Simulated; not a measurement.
The numbers below are computed, except where a source is named.
Ru III, 42 electrons, occupied as [Ar] 3d10 4s1 4p6 4d6 4f1 (not the ground configuration). Level of theory: Dirac Kohn-Sham, XLYP, spin-unpolarised, spherical densities, finite nucleus; open shells are shared between the two j in proportion to 2j + 1; Fermi nuclear charge, rms radius 4.4809 fm (a radial shooting solver on a logarithmic mesh with Libxc functionals).

Unscreened Slater integrals over Kohn-Sham orbitals (eV). Large and small components are both included.

\begin{tabular}{lr}
integral & value \\ \hline
F0(4f7/2,4f7/2) & 4.7990 \\
F2(4f7/2,4f7/2) & 2.4254 \\
F4(4f7/2,4f7/2) & 1.5617 \\
F6(4f7/2,4f7/2) & 1.1368 \\
F0(4f7/2,4f5/2) & 4.7997 \\
F2(4f7/2,4f5/2) & 2.4255 \\
F4(4f7/2,4f5/2) & 1.5617 \\
G2(4f7/2,4f5/2) & 2.4254 \\
G4(4f7/2,4f5/2) & 1.5616 \\
G6(4f7/2,4f5/2) & 1.1368 \\
F0(4f7/2,4d5/2) & 6.3275 \\
F2(4f7/2,4d5/2) & 1.2604 \\
F4(4f7/2,4d5/2) & 0.55550 \\
G1(4f7/2,4d5/2) & 0.86939 \\
G3(4f7/2,4d5/2) & 0.49613 \\
G5(4f7/2,4d5/2) & 0.33850 \\
F0(4f7/2,4d3/2) & 6.3301 \\
F2(4f7/2,4d3/2) & 1.2462 \\
G3(4f7/2,4d3/2) & 0.48667 \\
G5(4f7/2,4d3/2) & 0.33203 \\
F0(4f5/2,4f5/2) & 4.8004 \\
F2(4f5/2,4f5/2) & 2.4256 \\
F4(4f5/2,4f5/2) & 1.5617 \\
F0(4f5/2,4d5/2) & 6.3300 \\
F2(4f5/2,4d5/2) & 1.2618 \\
F4(4f5/2,4d5/2) & 0.55639 \\
G1(4f5/2,4d5/2) & 0.87103 \\
G3(4f5/2,4d5/2) & 0.49704 \\
G5(4f5/2,4d5/2) & 0.33912 \\
F0(4f5/2,4d3/2) & 6.3326 \\
F2(4f5/2,4d3/2) & 1.2477 \\
G1(4f5/2,4d3/2) & 0.85491 \\
G3(4f5/2,4d3/2) & 0.48775 \\
F0(4d5/2,4d5/2) & 17.237 \\
F2(4d5/2,4d5/2) & 8.6712 \\
F4(4d5/2,4d5/2) & 5.6896 \\
F0(4d5/2,4d3/2) & 17.314 \\
F2(4d5/2,4d3/2) & 8.7091 \\
G2(4d5/2,4d3/2) & 8.7054 \\
G4(4d5/2,4d3/2) & 5.7126 \\
F0(4d3/2,4d3/2) & 17.393 \\
F2(4d3/2,4d3/2) & 8.7486 \\
\end{tabular}

Run time: the calculation behind this needed 0.18 s of wall time on one thread (processor not recorded).
